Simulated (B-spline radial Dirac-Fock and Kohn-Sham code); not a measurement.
## Magnetic form factor of the 5f shell of Md¹⁷⁺

System: the Md¹⁷⁺ ion in the configuration [Xe] 4f14 5d10 5f4 6s2.

Method: relativistic Hartree-Fock (Dirac-Fock) wave functions, averaged over the configuration. Computed with a radial finite-basis atomic code. ⟨j_K⟩ is the integral of the 5f radial density with the spherical Bessel function j_K(4πsr), s = sin θ/λ.

Hund's rules give S = 2, L = 6, J = 4 for 5f4, so g = 0.600, and the dipole approximation is F = ⟨j0⟩ + C₂⟨j2⟩ with C₂ = (2 − g)/g = 2.333.

| s (Å⁻¹) | ⟨j0⟩ | ⟨j2⟩ | ⟨j4⟩ | ⟨j6⟩ | F (dipole) |
| --- | --- | --- | --- | --- | --- |
| 0 | 1.0000 | 0.0000 | 0.0000 | 0.0000 | 1.0000 |
| 0.05 | 0.9864 | 0.0054 | 0.0000 | 0.0000 | 0.9991 |
| 0.06 | 0.9804 | 0.0078 | 0.0000 | 0.0000 | 0.9986 |
| 0.08 | 0.9655 | 0.0137 | 0.0001 | 0.0000 | 0.9975 |
| 0.1 | 0.9465 | 0.0212 | 0.0002 | 0.0000 | 0.9959 |
| 0.13 | 0.9111 | 0.0349 | 0.0005 | 0.0000 | 0.9926 |
| 0.16 | 0.8682 | 0.0513 | 0.0010 | 0.0000 | 0.9879 |
| 0.2 | 0.8011 | 0.0762 | 0.0024 | 0.0000 | 0.9789 |
| 0.26 | 0.6851 | 0.1170 | 0.0064 | 0.0002 | 0.9581 |
| 0.33 | 0.5387 | 0.1634 | 0.0146 | 0.0008 | 0.9201 |
| 0.42 | 0.3562 | 0.2103 | 0.0315 | 0.0027 | 0.8469 |
| 0.53 | 0.1731 | 0.2358 | 0.0593 | 0.0081 | 0.7234 |
| 0.68 | 0.0234 | 0.2136 | 0.0983 | 0.0225 | 0.5218 |
| 0.86 | -0.0275 | 0.1381 | 0.1247 | 0.0470 | 0.2947 |
| 1.1 | 0.0015 | 0.0432 | 0.1124 | 0.0743 | 0.1024 |
| 1.4 | 0.0390 | -0.0045 | 0.0604 | 0.0781 | 0.0286 |

Radial moments of the shell: ⟨r²⟩ = 0.7437, ⟨r⁴⟩ = 0.8310, ⟨r⁶⟩ = 1.286 in powers of bohr.
